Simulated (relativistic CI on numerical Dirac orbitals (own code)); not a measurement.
## Level scheme of Fm⁴⁺

Computed by Dirac-Coulomb-Breit CI, separate exchange-only KLI orbitals for each configuration, a model potential for QED, valence Slater integrals scaled by 0.85 (own radial code, finite nucleus).

Configuration list (outside the closed core [Rn]): 5f10.

The lowest level is 5f10 5I_8, with 74 % of that term; Hund's rules for 5f10 give 5I with J = 8, in agreement.

```csv
No.,Configuration,Term,J,E (eV),%,Next component (%),Landé g,jj configuration (%)
1,5f10,5I,8,0.0000,74,23 3K,1.213,5f7/2^4 (82)
2,5f10,3G,5,1.5453,42,28 5F,1.198,5f7/2^4 (88)
3,5f10,5I,7,1.5568,88,11 3K,1.159,5f5/2^5 5f7/2^5 (89)
4,5f10,3D,2,1.8629,28,25 3P,1.264,5f7/2^4 (94)
5,5f10,5I,6,1.9229,46,35 3H,1.125,5f7/2^4 (51)
6,5f10,5F,4,2.5378,33,31 3F,1.144,5f7/2^4 (67)
7,5f10,5I,4,2.7074,23,22 3H,0.991,5f7/2^4 (45)
8,5f10,5I,5,2.7548,46,27 5F,1.072,5f5/2^5 5f7/2^5 (77)
9,5f10,3K,8,2.7558,36,22 5I,1.095,5f5/2^5 5f7/2^5 (73)
10,5f10,5G,6,3.0913,62,29 5I,1.238,5f5/2^5 5f7/2^5 (50)
11,5f10,5S,2,3.1512,49,13 5F,1.554,5f5/2^5 5f7/2^5 (67)
12,5f10,3G,4,3.2383,29,22 5G,1.130,5f5/2^5 5f7/2^5 (67)
13,5f10,5F,3,3.3306,64,20 3D,1.236,5f5/2^5 5f7/2^5 (90)
14,5f10,3D,1,3.4294,46,41 5F,0.426,5f5/2^5 5f7/2^5 (94)
15,5f10,5G,5,3.5924,38,33 5F,1.255,5f5/2^5 5f7/2^5 (73)
16,5f10,3L,9,3.6676,83,17 3M,1.094,5f5/2^5 5f7/2^5 (99)
17,5f10,3K,7,3.8392,52,24 3I,1.031,5f5/2^5 5f7/2^5 (75)
18,5f10,3F,2,3.8578,44,20 1D,0.836,5f5/2^5 5f7/2^5 (59)
19,5f10,5I,4,4.0221,26,24 3F,1.092,5f5/2^5 5f7/2^5 (46)
20,5f10,5G,3,4.1803,39,35 3F,1.041,5f5/2^5 5f7/2^5 (90)
21,5f10,3H,6,4.2560,53,16 5I,1.131,5f5/2^4 5f7/2^6 (57)
22,5f10,3M,10,4.3427,92,8 1N,1.091,5f5/2^5 5f7/2^5 (93)
23,5f10,5G,5,4.5327,37,24 5I,1.087,5f5/2^4 5f7/2^6 (47)
24,5f10,3K,6,4.5693,41,23 1I,0.981,5f5/2^5 5f7/2^5 (64)
25,5f10,3F,3,4.8182,31,31 5D,1.265,5f5/2^5 5f7/2^5 (79)
26,5f10,5F,2,4.8909,56,13 3P,1.164,5f5/2^4 5f7/2^6 (73)
27,5f10,3P,0,5.0315,77,18 5D,,5f5/2^4 5f7/2^6 (42)
28,5f10,1L,8,5.0453,45,33 3L,1.008,5f5/2^5 5f7/2^5 (57)
29,5f10,3I,5,5.0474,32,26 3G,1.027,5f5/2^5 5f7/2^5 (64)
30,5f10,1G,4,5.1700,40,18 5D,1.071,5f5/2^5 5f7/2^5 (63)
31,5f10,3P,1,5.2078,68,25 5F,1.116,5f5/2^4 5f7/2^6 (65)
32,5f10,3I,7,5.2676,43,30 1K,1.073,5f5/2^5 5f7/2^5 (49)
33,5f10,3L,8,5.2771,32,32 3K,1.019,5f5/2^4 5f7/2^6 (88)
34,5f10,3G,3,5.2849,37,21 3F,0.995,5f5/2^4 5f7/2^6 (84)
35,5f10,3I,6,5.2913,46,20 1I,1.032,5f5/2^5 5f7/2^5 (56)
36,5f10,5G,2,5.4300,26,25 1D,0.866,5f5/2^4 5f7/2^6 (53)
37,5f10,3H,4,5.4786,31,19 3G,1.015,5f5/2^5 5f7/2^5 (52)
38,5f10,3P,2,5.7169,23,19 5S,1.271,5f5/2^4 5f7/2^6 (73)
39,5f10,5G,4,5.7310,59,18 3F,1.156,5f5/2^4 5f7/2^6 (86)
40,5f10,1D,2,5.7997,29,26 3F,0.927,5f5/2^5 5f7/2^5 (47)
41,5f10,3L,7,5.8091,46,27 3I,0.982,5f5/2^4 5f7/2^6 (66)
42,5f10,3G,4,5.8401,22,20 5D,1.164,5f5/2^4 5f7/2^6 (59)
43,5f10,3M,9,5.9179,83,17 3L,1.027,5f5/2^4 5f7/2^6 (99)
44,5f10,5D,1,6.0026,68,15 3P,1.273,5f5/2^5 5f7/2^5 (56)
45,5f10,3H,6,6.1185,45,36 3K,1.029,5f5/2^4 5f7/2^6 (59)
```

Energies count from the lowest computed level. Filled j subshells are mostly left out of the jj labels.

The mean weight of the leading LS term, summed over parents, in these 45 levels is 47 %, and that of the leading jj configuration (from the same eigenvectors) 69 %, so jj coupling describes them better and the LS labels are nominal.

One configuration and one scale for all Slater integrals: terms of lower spin can come out thousands of cm⁻¹ low, and their order can be wrong.

LS names give the leading component of a level, which can be under half, so a name can repeat, a term be missing and a line seem to break the LS rules.

Timing: the calculation behind this took 0.51 s of wall time on one thread (processor not recorded).
